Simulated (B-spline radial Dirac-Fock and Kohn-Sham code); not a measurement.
EELS cross sections of the Yb M1 edge

System: atomic ytterbium in the configuration [Xe] 4f14 6s2. The computed values come from an atomic code on a B-spline grid: the first Born approximation with generalised oscillator strengths from a Dirac-Hartree-Slater potential (longitudinal and transverse terms; continuum final states only, so no white lines or fine structure). The edge is taken at 2398.0 eV (tabulated value).

The run's input, task.json:

```json
{"items": [{
  "Z": 70,
  "q": 0,
  "cfg": [[1, 0, 2], [2, 0, 2], [2, 1, 6], [3, 0, 2], [3, 1, 6], [3, 2, 10], [4, 0, 2], [4, 1, 6], [4, 2, 10], [4, 3, 14], [5, 0, 2], [5, 1, 6], [6, 0, 2]],
  "A": 174,
  "rrms": 5.3108,
  "do": "eels",
  "beams": [[60, 5], [60, 50], [60, 100], [80, 20], [80, 50], [100, 5], [100, 20], [120, 5], [120, 20], [120, 100], [200, 10], [200, 20], [200, 100], [300, 50]],
  "edges": {"M1": 2398.0}
}]}
```

Run with: `python xray2_run.py task.json out`

Generalised oscillator strength df/dE of the whole subshell in 10⁻³ per eV, against momentum transfer:

```csv
q (1/a₀),1 eV above,40 eV above,100 eV above,300 eV above
0.0400,0.308,0.306,0.297,0.269
0.0527,0.308,0.306,0.297,0.269
0.0695,0.308,0.306,0.297,0.269
0.0916,0.308,0.306,0.297,0.269
0.121,0.308,0.307,0.297,0.269
0.159,0.308,0.307,0.297,0.269
0.210,0.308,0.307,0.297,0.269
0.277,0.308,0.307,0.297,0.269
0.365,0.309,0.308,0.297,0.269
0.481,0.310,0.308,0.298,0.269
0.634,0.312,0.309,0.298,0.270
0.836,0.315,0.310,0.299,0.271
1.10,0.320,0.312,0.301,0.272
1.45,0.329,0.315,0.304,0.275
1.91,0.344,0.321,0.310,0.279
2.52,0.365,0.331,0.320,0.287
3.33,0.395,0.350,0.338,0.300
4.39,0.424,0.380,0.368,0.324
5.78,0.430,0.426,0.415,0.361
7.62,0.371,0.469,0.467,0.409
10.0,0.237,0.459,0.472,0.434
13.2,0.110,0.337,0.359,0.358
17.5,0.0559,0.150,0.164,0.179
23.0,0.0188,0.0291,0.0323,0.0378
30.3,0.000643,0.000856,0.000974,0.00127
40.0,0.000718,0.000527,0.000538,0.000566
```

As q goes to zero the values tend to the optical oscillator strength. At 300 eV above the edge the largest value on this grid is at q = 10.0 per a₀; a free electron at rest would take up the loss of 2698 eV at q = 14.1 per a₀, where the Bethe ridge forms once the loss is well above the edge energy.
